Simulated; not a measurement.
Reactions of `[SiH3][AlH][GeH3]`.

Program: an electronic-structure code. Geometries: PBE0-D4/def2-TZVP. ΔE: electronic, gas phase. CCSD(T)/CBS adds triple-zeta CCSD(T) − MP2 to the extrapolated MP2 energy (def2 sets, frozen cores). This one scheme is used for every species, atoms too. Open shells (•) are unrestricted, without spin–orbit coupling. Spin–orbit coupling would lower the free atoms: a little for Al, Si; clearly for Ge. def2 core potentials past Kr. For Ge, In, Sb outer-core shells are correlated without core-valence functions, so the limit isn't a true one: a few kJ/mol of doubt a bond, and 10 to 20 or more in all where bonds break to atoms. Scalar relativity is left out up to krypton. Each species was taken in one conformer, which may not be the lowest.

```
                                                                      reaction  HF/CBS(def2) (kcal/mol)  MP2/CBS(def2) (kcal/mol)
                                  `[SiH3][AlH][GeH3]` → Al• + Ge• + 7 H• + Si•                    468.4                     605.8
   `[SiH3][AlH][GeH3]` + `C[NH][InH2]` → `C[N]([GeH3])[InH2]` + `[AlH2][SiH3]`                      4.6                       2.9
 `[SiH3][AlH][GeH3]` + `NCOC[SiH3]` → `[SiH3]C[O][AlH][SiH3]` + `N[CH2][GeH3]`                    -30.8                     -34.6
       `[SiH3][AlH][GeH3]` + `[Cl][SbH2]` → `[SiH3][SbH][Cl]` + `[AlH2][GeH3]`                     -6.1                      -8.9
`[SiH3][AlH][GeH3]` + `O=C[SiH](O)Cl` → `O=C[SiH](Cl)O[SiH3]` + `[AlH2][GeH3]`                    -29.4                     -24.5
                       `[SiH3][AlH][GeH3]` + `BC` → `B[CH2][AlH][GeH3]` + SiH₄                     -5.4                     -10.1
                  `[SiH3][AlH][GeH3]` + `CCCO` → `CCCO[SiH3]` + `[AlH2][GeH3]`                    -24.8                     -21.1
                          `[SiH3][AlH][GeH3]` + H₂S → `[SiH3][AlH][SH]` + GeH₄                    -24.7                     -24.2
             `[SiH3][AlH][GeH3]` + `C[SiH3]` → `[SiH3][CH2][AlH][SiH3]` + GeH₄                      4.9                       4.1
                           `[SiH3][AlH][GeH3]` + H–F → `[F][AlH][GeH3]` + SiH₄                    -50.1                     -45.4
```

Give the CCSD(T)/CBS values in the same order. (Estimate.)

The calculation gave: 619.6, 4.9, -31.8, -6.4, -22.4, -7.9, -18.8, -22.5, 5.2, -43.4 kcal/mol.

Largest T1 diagnostic: 0.018, for Al•.

Wall-clock times of runs on species here (2 to 15 atoms): PBE0-D4/def2-TZVP relaxation (24 runs), 0.6 s to 1.9 min each on 2 to 4 threads, plus one NVIDIA H100 GPU for one of the runs; PBE0-D4/def2-TZVP vibrational analysis (19 runs), 1.2 s to 7.1 min each on 2 to 4 threads, plus one NVIDIA H100 GPU for one of the runs. They ran on various AMD EPYC, Arm Neoverse and Intel Xeon processors (where recorded). Some hosts and some GPUs were shared, so the times are rough. The program was a development build.
